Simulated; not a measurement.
Species: Fr3+. Configuration: [Hg] 6p3 7p1 (not the ground configuration). Calculated with a radial shooting solver on a logarithmic mesh with Libxc functionals: scalar-relativistic Kohn-Sham, PBE, spin-unpolarised, spherical densities, finite nucleus; Fermi nuclear charge, rms radius 5.6951 fm.

Normalised radial functions P(r) = r R(r), r in bohr:

r              5s       6s
0.001093   0.1268   0.0553
0.001282   0.1407   0.0613
0.001505   0.1554   0.0678
0.001766   0.1709   0.0745
0.002056   0.1862   0.0812
0.002412   0.2024   0.0882
0.002831   0.2183   0.0952
0.003322   0.2332   0.1017
0.003898   0.2462   0.1073
0.004575   0.2562   0.1117
0.005369   0.2617   0.1140
0.0063     0.2609   0.1137
0.007393   0.2520   0.1098
0.008676   0.2327   0.1014
0.01018    0.2009   0.0875
0.01195    0.1548   0.0673
0.01402    0.0932   0.0405
0.01645    0.0166   0.0071
0.01931   -0.0726  -0.0318
0.02266   -0.1691  -0.0739
0.02638   -0.2592  -0.1132
0.03096   -0.3400  -0.1483
0.03633   -0.3904  -0.1700
0.04263   -0.3925  -0.1707
0.05003   -0.3312  -0.1436
0.05871   -0.1996  -0.0857
0.06889   -0.0058  -0.0009
0.08085    0.2210   0.0981
0.09487    0.4296   0.1884
0.1113     0.5543   0.2410
0.1307     0.5331   0.2288
0.1533     0.3354   0.1388
0.1799    -0.0119  -0.0157
0.2111    -0.4133  -0.1901
0.2478    -0.7244  -0.3179
0.2908    -0.8034  -0.3348
0.3385    -0.5949  -0.2203
0.3972    -0.1124   0.0128
0.4662     0.4980   0.2807
0.5471     1.0420   0.4733
0.642      1.3578   0.4977
0.7534     1.3817   0.3203
0.8841     1.1630  -0.0155
1.037      0.8247  -0.4059
1.218      0.4945  -0.7327
1.429      0.2494  -0.9105
1.677      0.1044  -0.9137
1.968      0.0356  -0.7735
2.309      0.0096  -0.5581
2.71       0.0020  -0.3425
3.18       0.0003  -0.1771
3.731      0.0000  -0.0761
4.344      0.0000  -0.0283
5.098      0.0000  -0.0079
5.982      0.0000  -0.0016
7.02       0.0000  -0.0002
8.238      0.0000  0.0000
9.668      0.0000  0.0000
11.35      0.0000  0.0000
13.31      0.0000  0.0000

5s: eigenvalue -255.06 eV, 4 radial nodes at r = 0.0170, 0.0692, 0.179, 0.410 bohr, <r> = 0.750 bohr, 90 % of the charge inside 1.06 bohr. 6s: eigenvalue -59.166 eV, 5 radial nodes at r = 0.0170, 0.0690, 0.177, 0.394, 0.878 bohr, <r> = 1.69 bohr, 90 % of the charge inside 2.39 bohr.

Run time: the calculation behind this took 0.18 s of wall time on one thread (processor not recorded).
